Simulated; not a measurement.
Md V, 97 electrons, occupied as [Rn] 5f11. Method: scalar-relativistic Kohn-Sham, TASK exchange with Perdew-Wang LDA correlation, spin-polarised, spherical densities, finite nucleus; open shells are filled with parallel spins first (spin-orbit coupling, left out, can overturn this in heavy ions); meta-GGA in the generalised Kohn-Sham scheme; Fermi nuclear charge, rms radius 5.89 fm (estimated from 0.836 A^(1/3) + 0.57 fm); computed with a radial shooting solver on a logarithmic mesh with Libxc functionals.

Normalised radial functions P(r) = r R(r), r in bohr:

r            5f up
0.0009043   0.0000
0.001427    0.0000
0.002233    0.0000
0.003523    0.0000
0.005515    0.0000
0.008701    0.0002
0.01373     0.0008
0.02149     0.0038
0.0339      0.0169
0.05306     0.0634
0.08372     0.1968
0.131       0.4368
0.2067      0.5873
0.3236      0.2004
0.5105     -0.6738
0.7991     -1.0981
1.261      -0.7629
1.973      -0.2878
3.113      -0.0483
4.873      -0.0027

5f up: eigenvalue -54.198 eV, 1 radial node at r = 0.363 bohr, <r> = 0.986 bohr, 90 % of the charge inside 1.53 bohr.

Empty levels of this run are not shown, since the potential may be unsettled where no density lies.

Time and hardware: the run behind this needed 0.34 s of wall time on one thread of Arm Neoverse V2. The host was shared with other jobs.
